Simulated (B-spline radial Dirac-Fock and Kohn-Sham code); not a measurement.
# Scattering functions of Th⁸⁵⁺

System: thorium as Th⁸⁵⁺ in the configuration [He] 2s2 2p1.

The computed values come from an atomic code on a B-spline grid: Dirac-Fock orbitals of the configuration average with a finite nucleus. f₀ is the Fourier transform of the spherical electron density, S the Waller-Hartree incoherent function, and s = sin θ/λ.

```tsv
s (Å⁻¹)	f₀	S
0	5.000	0.000
0.05	5.000	0.000
0.1	4.999	0.001
0.15	4.998	0.003
0.2	4.997	0.006
0.25	4.995	0.009
0.3	4.992	0.013
0.35	4.990	0.017
0.4	4.986	0.023
0.45	4.983	0.029
0.5	4.979	0.035
0.6	4.970	0.051
0.7	4.959	0.069
0.8	4.946	0.089
0.9	4.932	0.113
1	4.916	0.139
1.1	4.899	0.167
1.2	4.880	0.197
1.4	4.838	0.265
1.6	4.790	0.342
1.8	4.737	0.426
2	4.679	0.517
2.5	4.513	0.768
3	4.324	1.041
3.5	4.118	1.324
4	3.901	1.604
5	3.461	2.119
6	3.042	2.543
```

f₀ starts at the number of electrons, 5. The sum of ⟨r²⟩ over the electrons is 0.01153 bohr².
